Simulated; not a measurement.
Program: an electronic-structure code. Geometries: PBE0-D4/def2-TZVP. ΔE: electronic, gas phase. CCSD(T)/CBS adds triple-zeta CCSD(T) − MP2 to the extrapolated MP2 energy (def2 sets, frozen cores). This one scheme is used for every species. Functionals use def2-TZVPP. Each species was taken in one conformer, which may not be the lowest.

Reaction (redistribution): `CC[SiH](O)P` + `[SiH3]S` → `CC[SiH](O)[SiH3]` + `PS`

```csv
level,ΔE (eV)
PBE0,0.73
CCSD/def2-TZVPP,0.80
```

(1) What does CCSD(T)/CBS give? (Best estimate.)

Largest T1 diagnostic among the species: 0.012.

## Answers

(1) The calculation gave: +0.81 eV. The listed levels differ from it by -0.08, -0.01 eV.

From PBE to PBE0 (25 % exact exchange), in def2-TZVPP and without D4, ΔE moves by +0.04 eV.

CCSD(T)/CBS has its own doubt, a few kJ/mol and more with outer-core shells, so smaller differences from it don't rank the levels.

Wall times of runs on species here: PBE0-D4/def2-TZVP vibrational analysis (2 runs), 20 to 28 s each. They ran on 2 threads of Arm Neoverse V1 (where recorded). Some shared hosts; development build.
